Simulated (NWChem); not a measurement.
Species: C$_{2}$H$_{5}$NOSi; SMILES C1O[Si@@H](N=1)C

```xyz
10

C     -0.0506    -1.9559     0.4960
Si     0.0515    -0.3774    -0.4644
N      1.1195     0.9200     0.1166
C      0.0138     1.5285     0.3484
O     -1.1189     0.8358     0.0354
H     -0.0590    -1.7519     1.5765
H      0.8160    -2.5966     0.2675
H     -0.9626    -2.5137     0.2310
H      0.0168    -0.5927    -1.9353
H     -0.1270     2.5380     0.7686
```
Atoms are numbered in this order, from 1.

Level: PBE0/def2-SVP (NWChem), optimised geometry, unscaled harmonic frequencies. 

```tsv
frequency (cm⁻¹)	IR intensity (km/mol)
139	0.0
178	0.4
196	0.1
428	26.7
587	29.2
629	14.0
670	0.9
725	45.9
772	30.1
795	83.1
914	143.0
962	104.1
1007	10.1
1160	172.8
1268	41.0
1311	12.1
1418	5.0
1418	7.0
1638	158.8
2274	118.1
3062	0.1
3146	31.2
3165	0.1
3182	0.0
```

```json
{
 "zero_point_energy": "44.4 kcal/mol",
 "thermal correction to the enthalpy at 298.15 K (with zero-point energy)": "48.6 kcal/mol",
 "heat capacity Cv": "20.1 cal/(mol K)",
 "entropy at 298.15 K and 1 atm (symmetry number 1)": "75.5 cal/(mol K)",
 "dipole_moment": "2.08 D"
}
```

Rigid rotor and harmonic oscillator.
